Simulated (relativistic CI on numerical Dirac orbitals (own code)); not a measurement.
# Energy levels of Ds XIV

Computed by Dirac-Coulomb-Breit CI, orbitals from a KLI potential per configuration, QED by a radiative potential, unscaled Slater integrals (own radial code, finite nucleus).

Configurations in the expansion (outside the closed core [Xe] 4f14): 5d¹⁰5f¹¹6s²6p⁶, 5d¹⁰5f¹³6s²6p⁴, 5d¹⁰5f¹²6s²6p⁵, 5d¹⁰5f¹¹6s²6p⁵6d, 5d¹⁰5f¹³6p⁶, 5d¹⁰5f¹²6s6p⁶, 5d¹⁰5f¹³6s6p⁵, 5d¹⁰5f¹²6s²6p⁴6d, 5d¹⁰5f¹¹6s²6p⁵6f, 5d¹⁰5f¹¹6s6p⁶6d, 5d¹⁰5f¹²6s²6p⁴7s, 5d¹⁰5f¹¹6s²6p⁵7s, 5d¹⁰5f¹²6s²6p⁴7p, 5d¹⁰5f¹⁰6s²6p⁶7s, 5d⁹5f¹²6s²6p⁶, 5d¹⁰5f¹²6p⁶7s, 5d¹⁰5f¹¹6s6p⁶7s, 5d⁹5f¹³6s6p⁶. Levels of other configurations are missing.

| No. | Configuration | Term | J | E (cm⁻¹) | % | Next component (%) | Landé g |
| --- | --- | --- | --- | --- | --- | --- | --- |
| 41 | 5f¹²(1I)6p⁵ | ²I° | 11/2 | 285094 | 62 | 33 ²H° | 0.987 |
| 42 | 5f¹²(3P)6p⁵ | ⁴D° | 7/2 | 286826 | 40 | 38 ²G° | 1.135 |
| 43 | 5f¹²(3F)6p⁵ | ²F° | 5/2 | 294601 | 36 | 22 ²D° | 1.058 |
| 44 | 5f¹²(3P)6p⁵ | ⁴D° | 5/2 | 300983 | 51 | 37 ⁴P° | 1.427 |
| 45 | 5f¹²(3H)6p⁵ | ⁴H° | 7/2 | 301147 | 35 | 19 ²G° | 0.923 |
| 46 | 5f¹²(1I)6p⁵ | ²K° | 15/2 | 301256 | 96 | 3 ⁴I° | 1.070 |
| 47 | 5f¹²(3H)6p⁵ | ²H° | 9/2 | 305022 | 33 | 29 ²G° | 0.975 |
| 48 | 5f¹²(3P)6p⁵ | ²D° | 3/2 | 309179 | 52 | 17 ⁴P° | 0.984 |
| 49 | 5f¹²(1I)6p⁵ | ²H° | 9/2 | 310461 | 90 | 6 ²G° | 0.925 |
| 50 | 5f¹²(3H)6p⁵ | ⁴G° | 5/2 | 310966 | 70 | 25 ²F° | 0.677 |
| 51 | 5f¹²(3F)6p⁵ | ⁴D° | 1/2 | 314225 | 42 | 40 ²P° | 0.667 |
| 52 | 5f¹²(3H)6p⁵ | ²I° | 11/2 | 315304 | 48 | 27 ⁴I° | 0.979 |
| 53 | 5f¹²(3P)6p⁵ | ²P° | 1/2 | 318806 | 74 | 17 ⁴D° | 0.654 |
| 54 | 5f¹²(1D)6p⁵ | ²P° | 3/2 | 323448 | 41 | 28 ²D° | 1.161 |
| 55 | 5f¹²(1D)6p⁵ | ²F° | 7/2 | 328735 | 44 | 21 ²G° | 1.088 |
| 56 | 5f¹²(1D)6p⁵ | ²D° | 5/2 | 337849 | 46 | 18 ²F° | 1.121 |
| 57 | 5f¹³6p⁴(3P) | ⁴D° | 7/2 | 373572 | 55 | 26 ²G° | 1.216 |
| 58 | 5f¹³6p⁴(3P) | ⁴G° | 9/2 | 376550 | 42 | 42 ⁴F° | 1.228 |
| 59 | 5f¹²(1S)6p⁵ | ²P° | 3/2 | 379676 | 69 | 11 ⁴D° | 1.307 |
| 60 | 5f¹³6p⁴(3P) | ²D° | 5/2 | 380118 | 52 | 23 ⁴D° | 1.166 |
| 61 | 5f¹³6p⁴(1D) | ²F° | 7/2 | 388688 | 59 | 27 ²G° | 1.080 |
| 62 | 5f¹³6p⁴(1D) | ²G° | 9/2 | 389334 | 72 | 16 ⁴F° | 1.149 |
| 63 | 5f¹³6p⁴(1D) | ²H° | 11/2 | 396028 | 69 | 28 ⁴G° | 1.140 |
| 64 | 5f¹³6p⁴(3P) | ²F° | 5/2 | 403969 | 53 | 31 ²D° | 0.974 |
| 65 | 5f¹³6p⁴(1D) | ²P° | 3/2 | 407439 | 58 | 35 ²D° | 1.130 |
| 66 | 5f¹³6p⁴(3P) | ⁴G° | 5/2 | 411709 | 46 | 22 ²D° | 0.910 |
| 67 | 5f¹³6p⁴(3P) | ⁴G° | 7/2 | 413435 | 46 | 40 ²G° | 0.965 |
| 68 | 5f¹³6p⁴(3P) | ⁴F° | 3/2 | 420666 | 70 | 16 ⁴D° | 0.584 |
| 69 | 5f¹³6p⁴(1D) | ²F° | 5/2 | 434989 | 55 | 19 ²D° | 1.004 |
| 70 | 5f¹³6p⁴(1D) | ²H° | 9/2 | 435297 | 68 | 22 ²G° | 0.975 |
| 71 | 5f¹³6p⁴(3P) | ²F° | 7/2 | 441252 | 40 | 32 ²G° | 1.065 |
| 72 | 5f¹³6p⁴(1D) | ²D° | 3/2 | 445538 | 59 | 19 ⁴D° | 0.908 |
| 73 | 5d¹⁰5f¹¹6s²6p⁶ | ⁴I° | 15/2 | 446188 | 84 | 15 ²K° | 1.175 |
| 74 | 5f¹³6p⁴(1D) | ²P° | 1/2 | 455765 | 70 | 26 ⁴D° | 0.482 |
| 75 | 5d¹⁰5f¹¹6s²6p⁶ | ²G° | 9/2 | 462014 | 44 | 35 ⁴F° | 1.146 |
| 76 | 5d¹⁰5f¹¹6s²6p⁶ | ²H° | 11/2 | 467761 | 52 | 34 ⁴G° | 1.131 |
| 77 | 5d¹⁰5f¹¹6s²6p⁶ | ²P° | 3/2 | 473049 | 37 | 34 ²D° | 1.201 |
| 78 | 5d¹⁰5f¹¹6s²6p⁶ | ⁴I° | 13/2 | 486154 | 95 | 5 ²K° | 1.097 |
| 79 | 5d¹⁰5f¹¹6s²6p⁶ | ²D° | 5/2 | 489396 | 56 | 21 ⁴F° | 1.147 |
| 80 | 5d¹⁰5f¹¹6s²6p⁶ | ²F° | 7/2 | 498429 | 38 | 23 ⁴F° | 1.163 |
| 81 | 5d¹⁰5f¹¹6s²6p⁶ | ⁴F° | 9/2 | 500385 | 36 | 36 ²H° | 1.028 |
| 82 | 5d¹⁰5f¹¹6s²6p⁶ | ⁴G° | 11/2 | 504638 | 45 | 35 ⁴I° | 1.127 |
| 83 | 5d¹⁰5f¹¹6s²6p⁶ | ⁴F° | 7/2 | 506603 | 53 | 34 ²G° | 1.095 |
| 84 | 5d¹⁰5f¹¹6s²6p⁶ | ⁴S° | 3/2 | 507676 | 49 | 23 ⁴F° | 1.318 |
| 85 | 5d¹⁰5f¹¹6s²6p⁶ | ²K° | 15/2 | 511249 | 66 | 19 ²L° | 1.062 |

Energies count from the lowest computed level; ° marks odd parity. Percentages are summed over parent terms; the parents shown are those of the largest component, closed shells are left out there.

The mean weight of the leading LS term, summed over parents, in these 45 levels is 55 %, and that of the leading jj configuration (from the same eigenvectors) 93 %, so jj coupling describes them better and the LS labels are nominal.

At this charge transitions that keep the count of f electrons are usually good to a few per cent. Levels and lines within the n = 5 or 6 shells can be off by up to 10 % or somewhat more, and those that change n by about 2 %, since core polarisation is missing. Levels that differ in their count of f electrons can be misplaced by several ten thousand cm⁻¹, since the correlation energy of f electrons is missing or only estimated; rates across such gaps can be off by orders of magnitude. The computed lowest level isn't the tabulated ground level, which NIST ASD gives as 5f11 4I°15/2; for such ions that label comes from theory and may be the wrong one.

LS names give the leading component of a level, which can be under half, so a name can repeat, a term be missing and a line seem to break the LS rules.

The run behind this needed 23 s of wall time on one thread (processor not recorded).
